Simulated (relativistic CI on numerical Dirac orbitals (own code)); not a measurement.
# Sensitivity of the levels of Mc XCII to α and to the nuclear radius

Calculated at this level of theory: Dirac-Coulomb-Breit CI, KLI orbitals optimised for each configuration, derivatives by finite differences, unscaled Slater integrals, QED left out (own radial code, finite nucleus).

Configuration list (outside the closed core [Ne]): 3s2.3p6.3d6, 3s2.3p5.3d7, 3s2.3p4.3d8, 3s.3p6.3d7, 3p6.3d8, 3s2.3p6.3d5.4s, 3s.3p5.3d8, 3s2.3p6.3d5.4p. Levels of other configurations are missing.

With x = (α/α₀)² − 1 an excitation energy changes as ω = ω₀ + qx; K = 2q/ω₀ is the relative enhancement. Terms are leading LS components, so labels can repeat. The field-shift factor is F = δν/δ⟨r²⟩ for the transition from the lowest level.

Lowest level 3s2.3p6.3d6 3F_4.

```
           Level  ω₀ (cm⁻¹)   q (cm⁻¹)  F (GHz/fm²)
3s2.3p6.3d6 3P_2     136205      33160         2.78
3s2.3p6.3d6 3P_0     452930      84280           44
3s2.3p6.3d6 5D_4    4378543  4.697e+06         1580
3s2.3p6.3d6 5D_3    4393562  4.724e+06         1580
3s2.3p6.3d6 3H_6    4446147  4.622e+06         1580
3s2.3p6.3d6 3G_5    4466356  4.656e+06         1580
3s2.3p6.3d6 5D_1    4476618  4.745e+06         1590
3s2.3p6.3d6 3F_2    4603695  4.713e+06         1580
3s2.3p6.3d6 3D_3    4618824  4.696e+06         1590
3s2.3p6.3d6 3P_0    4740250  4.711e+06         1600
3s2.3p6.3d6 1G_4    4825550  4.702e+06         1610
3s2.3p6.3d6 3F_3    4860248  4.725e+06         1610
3s2.3p6.3d6 3P_1    4875053  4.766e+06         1610
3s2.3p6.3d6 1D_2    4877089  4.742e+06         1610
3s2.3p6.3d6 5D_2    8850626  9.454e+06         3170
3s2.3p6.3d6 5D_0    8886962  9.462e+06         3180
3s2.3p6.3d6 3H_4    8893245  9.402e+06         3170
3s2.3p6.3d6 3H_5    8938832   9.37e+06         3170
3s2.3p6.3d6 5D_3    8946913  9.425e+06         3170
3s2.3p6.3d6 1I_6    8954856  9.326e+06         3180
3s2.3p6.3d6 3F_3    9069687  9.415e+06         3180
3s2.3p6.3d6 1G_4    9086665  9.375e+06         3180
3s2.3p6.3d6 3D_1    9091810  9.437e+06         3180
```

At this charge energies of transitions that change n are usually good to better than 1 %, and those within a shell (Δn = 0) to a few per cent.

**Question.** Which transition from the lowest level has the largest |K|?

**Answer.** 3s2.3p6.3d6 5D_3 at 4393562 cm⁻¹, K = 2.15.
